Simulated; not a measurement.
Reactions of `C=[CH][Ga]([F])[F]`.

Computed with an electronic-structure code on PBE0-D4/def2-TZVP structures; ΔE is electronic, products minus reactants. CBS: MP2 limit from def2 TZ/QZ plus the TZ coupled-cluster correction, frozen cores. This one scheme is used for every species. Functionals use def2-TZVPP. Elements past krypton have def2 core potentials. For Ga, Se, Sn outer-core shells are correlated without core-valence functions, which leaves a few kJ/mol of doubt a bond. Scalar relativity is left out up to krypton. Each species was taken in one conformer, which may not be the lowest.

```csv
reaction,CCSD/CBS(def2) (kJ/mol),PBE-D4 (kJ/mol)
`C=[CH][Ga]([F])[F]` + `C[O][SnH]([CH3])[SH]` → `C=[CH][GaH][F]` + `C[O][Sn]([CH3])([F])[SH]`,16,13
`C=[CH][Ga]([F])[F]` + `OC(F)[SeH]` → `[F][Ga]([F])[SeH]` + `C=CC(O)F`,-121,-113
`C=[CH][Ga]([F])[F]` → `F/C=[C](/F)[GaH2]`,366,327
`C=[CH][Ga]([F])[F]` + CH₃NH₂ → `C[NH][Ga]([F])[F]` + `C=C`,-32,-23
`C=[CH][Ga]([F])[F]` + H₂S → `[F][Ga]([F])[SH]` + `C=C`,-75,-77
`C=[CH][Ga]([F])[F]` + `CCCCC#N` → `N#[C][Ga]([F])[F]` + `C=CCCCC`,17,22
`C=[CH][Ga]([F])[F]` + `O=C=[N][Al]([F])[F]` → `O=C=[N][Ga]([F])[F]` + `C=[CH][Al]([F])[F]`,71,67
`C=[CH][Ga]([F])[F]` + `C[O][SnH3]` → `C[O][Ga]([F])[F]` + `C=[CH][SnH3]`,2,5
`C=[CH][Ga]([F])[F]` + `N=C=O` → `O=C=[N][Ga]([F])[F]` + `C=C`,-56,-41
`C=[CH][Ga]([F])[F]` + `C[SeH]` → `C[Se][Ga]([F])[F]` + `C=C`,-92,-94
```

(1) Give the CCSD(T)/CBS values in the same order. (An estimate is asked.)

Largest T1 diagnostic: 0.018, for `N=C=O`.

Results:

(1) The program gave: 15, -119, 365, -31, -74, 16, 70, 2, -53, -92 kJ/mol.

Wall-clock times of runs on species here (3 to 18 atoms): PBE-D4/def2-TZVPP single point (25 runs), 0.2 to 12 s each on 2 to 4 threads, plus one NVIDIA H100 GPU for 4 of the runs; PBE0-D4/def2-TZVP vibrational analysis (21 runs), 2.9 s to 5.5 min each on 2 to 4 threads, plus one NVIDIA H100 GPU for 2 of the runs. They ran on various AMD EPYC, Arm Neoverse and Intel Xeon processors (where recorded). Some hosts and some GPUs were shared, so the times are rough. The program was a development build.
